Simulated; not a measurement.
H5AsFGaO2, singlet, at a GFN2-xTB geometry (such geometries of metal compounds can be far from the true shape); CAM-B3LYP/pcseg-0 run with an electronic-structure code.

Input for the program:
Input:
```yaml
crystal:
  periodic: [false, false, false]
  atoms:
    - {symbol: Ga, position_ang: [-0.14023074, 0.44495583, 0.84738304]}
    - {symbol: F, position_ang: [1.24780776, 1.18657770, 1.63007090]}
    - {symbol: O, position_ang: [-0.52926170, -1.18495006, 1.32333589]}
    - {symbol: H, position_ang: [-0.59451713, -1.52923586, 2.21080158]}
    - {symbol: O, position_ang: [-1.29518838, 1.52876383, 0.13101884]}
    - {symbol: H, position_ang: [-1.38359341, 2.44331817, 0.38903018]}
    - {symbol: As, position_ang: [0.28130919, -0.74006073, -1.47904555]}
    - {symbol: H, position_ang: [0.91955536, -2.07853133, -1.65141314]}
    - {symbol: H, position_ang: [0.55130958, -0.36880628, -2.90808914]}
    - {symbol: H, position_ang: [-1.06347381, -1.26808055, -1.80617614]}
basis:
  gaussian:
    orbitals: pcseg-0.json
hamiltonian:
  xc: cam_b3lyp
```
The basis file holds pcseg-0 in the JSON format of the Basis Set Exchange.

Output, abridged:

```
Functional definition: CAM-B3LYP
843 factors; integrals over basis functions are off by at most 3.9e-4 eV
317 factors; integrals over basis functions are off by at most 5.3e-6 eV
mean field evaluation 1: about -119950.4195 eV, gradient 7.4e1 eV
mean field evaluation 2: about -119946.4248 eV, gradient 9.1e1 eV
mean field evaluation 4: about -119959.1797 eV, gradient 3.8e0 eV
mean field evaluation 8: about -119959.2357 eV, gradient 5.4e-2 eV
mean field evaluation 16: about -119959.2357 eV, gradient 6.7e-5 eV
mean field -119959.23571790 eV, -4408.4206013424 hartree, gradient 6.7e-5 eV, S^2 0.000000; 0 other end points of the search recorded, 0 dependent functions left out
reference -119959.23583677 eV, -4408.4206057110 hartree; 47, 47 occupied and 34, 34 virtual orbitals, 843 factors
Total energy: -119959.23583677 eV, -4408.4206057110 hartree
```
